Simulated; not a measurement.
A set of 12 reactions (ligand exchange), with CCSD(T)/CBS values in kJ/mol:

```tsv
reaction	ΔE
`N[SiH2][SiH](O)F` + `C[SeH]` → `C[Se][SiH](O)F` + `N[SiH3]`	-85.8
`C[SiH2]Br` + `OCO` → `C[SiH2]OCO` + HBr	10.8
`ClBBr` + CH₃NH₂ → `CNBCl` + HBr	-68.0
`F[SiH](F)[SiH3]` + `N[SiH2]S` → `N[SiH2]S[SiH3]` + `F[SiH2]F`	-76.5
`CS[SiH3]` + `[OH][GeH2][SiH3]` → `[SiH3][O][GeH2][SiH3]` + CH₃SH	-48.2
`NC#[C][AlH][NH2]` + `BS` → `B[S][AlH][NH2]` + `C#CN`	-25.5
`[SiH3][Ga]1[O][SiH2][S]1` + `BN` → `BN[SiH3]` + `[O]1[SiH2][S][GaH]1`	-5.3
`[CH3][Al]([CH3])[CH2]Cl` + H–F → `[CH3][Al]([CH3])[F]` + `CCl`	-185.2
`BB(C)C[SiH3]` + `NB[SeH]` → `[SiH3]NB[SeH]` + `BB(C)C`	-31.9
`Cl[SiH2]/C=C\[Si](Cl)(Cl)Cl` + HI → `Cl[SiH2]I` + `C=C[Si](Cl)(Cl)Cl`	-94.9
`C[SiH](Cl)Br` + `BN` → `BN[SiH](C)Cl` + HBr	46.0
`B/C=N/C` + `[NH2][AlH][OH]` → `B[O][AlH][NH2]` + `C=NC`	-136.1
```

Gas-phase electronic energies from the program, PBE0-D4/def2-TZVP geometries. CCSD(T)/CBS is the MP2 limit (def2-TZVPP, def2-QZVPP) plus CCSD(T) − MP2 in def2-TZVPP, frozen cores. This one scheme is used for every species. Double bonds are as drawn, so ΔE can hold a change between cis and trans. Functionals use def2-TZVPP. B3LYP here is the variant with VWN-RPA as its local correlation; programs differ in this. def2 core potentials past Kr. For Br, Ga, Ge, I, Se outer-core shells are correlated without core-valence functions, which leaves a few kJ/mol of doubt a bond. Scalar relativity is left out up to krypton. One conformer a species, not always the lowest. Close contacts that the SMILES don't draw, and that count in the energies: Cl···Al 2.50 Å in `[CH3][Al]([CH3])[CH2]Cl`.

Question: Give the mean, mean absolute and largest difference (level minus CCSD(T)/CBS, kJ/mol) for: PBE-D4, r2SCAN-D4, PBE0-D4, B3LYP-D4, ωB97X-V, ωB97M-V, PBE, r2SCAN, SCS-MP2/def2-TZVPP, CCSD/def2-TZVPP, HF/def2-QZVPP, MP2/def2-QZVPP, SCS-MP2/def2-QZVPP, CCSD/CBS(def2). (An estimate is asked.)

Answer: Computed: 
```
             level   mean  mean absolute  largest
            PBE-D4    8.9            9.0     18.0
         r2SCAN-D4    2.3            3.4      7.3
           PBE0-D4    5.5            5.9     11.6
          B3LYP-D4    0.3            4.8      8.7
           ωB97X-V    0.3            3.3      6.7
           ωB97M-V   -0.4            2.3     -4.9
               PBE    8.4            8.7     18.0
            r2SCAN    2.1            3.7      7.9
SCS-MP2/def2-TZVPP   -3.9            5.1    -10.9
   CCSD/def2-TZVPP   -1.9            4.5     -6.7
     HF/def2-QZVPP  -11.0           12.2    -33.2
    MP2/def2-QZVPP   -2.6            3.5    -12.2
SCS-MP2/def2-QZVPP   -4.1            4.4    -10.4
    CCSD/CBS(def2)   -1.5            1.7     -5.8
```

The largest T1 diagnostic in the set is 0.015, for `BS` (customary mark 0.02).

CCSD(T)/CBS is a level of theory with its own doubt, and the functionals carry their triple-zeta basis error, so these figures describe this set and don't rank the functionals.

Wall times of runs on species here (2 to 15 atoms): PBE-D4/def2-TZVPP single point (45 runs), 0.2 to 4.2 s each on 2 to 4 threads, plus one NVIDIA H100 GPU for 2 of the runs; r2SCAN-D4/def2-TZVPP single point (45 runs), 0.5 to 11 s each on 2 to 4 threads, plus one NVIDIA H100 GPU for 2 of the runs; B97M-V/def2-TZVPP single point (35 runs), 0.45 to 16 s each on 2 to 4 threads, plus one NVIDIA H100 GPU for 2 of the runs; CCSD(T)/def2-QZVPP single point (12 runs), 0.75 s to 2.9 min each on 2 to 4 threads, plus one NVIDIA H100 GPU for 2 of the runs; MP2/def2-QZVPP single point (33 runs), 4.6 to 39 s each on 2 to 4 threads, plus one NVIDIA H100 GPU for 2 of the runs; PBE0-D4/def2-TZVP vibrational analysis (34 runs), 1.2 s to 3.8 min each on 2 to 4 threads, plus one NVIDIA H100 GPU for one of the runs. They ran on various AMD EPYC, Arm Neoverse and Intel Xeon processors (where recorded). Some hosts and some GPUs were shared, so the times are rough. The program was a development build.
